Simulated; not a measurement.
Program: an electronic-structure code.

Input file:

```yaml
crystal:
  periodic: [false, false, false]
  atoms:
    - { symbol: B, position_ang: [-0.2823, 1.1826, 0.6215] }
    - { symbol: O, position_ang: [0.2458, 0.1577, -0.689] }
    - { symbol: C, position_ang: [0.6631, -1.1525, -0.3605] }
    - { symbol: F, position_ang: [0.1027, 2.4167, 0.4877] }
    - { symbol: F, position_ang: [-0.298, 0.5698, 1.7733] }
    - { symbol: H, position_ang: [-1.009, 0.3234, -0.8269] }
    - { symbol: F, position_ang: [-1.7639, 0.9673, -0.1412] }
    - { symbol: H, position_ang: [1.6916, -1.1167, -0.0001] }
    - { symbol: H, position_ang: [0.0302, -1.5999, 0.408] }
    - { symbol: H, position_ang: [0.6199, -1.7484, -1.2728] }
magnetization:
  spin_polarized: true
basis:
  gaussian: { orbitals: STO-3G }
hamiltonian:
  xc: pbe
  dispersion: d4
md:
  timestep: 0.5
  n_steps: 25
  ensemble: nvt_langevin
  initial_velocities: maxwell_boltzmann
  seed: 730109
```

Launched with:

```bash
$ dft run input.yaml --threads 1 --pin off --max-ram 2048MiB --backend cpu --events-out ev --progress --plain --runs-dir out
```

**Question.** What does the program answer?

**Answer.** The input was rejected before any iteration.

```
Error: invalid value for `md.temperature`: is required — the nvt_* ensembles, npt_langevin and the maxwell_boltzmann velocity draw need a target temperature in K
```

Timing: the PBE-D4/STO-3G dynamics run behind this (10 atoms in its input) lasted 0.03 s of wall time on one thread of Arm Neoverse V2. The host was shared, and the program was a development build.
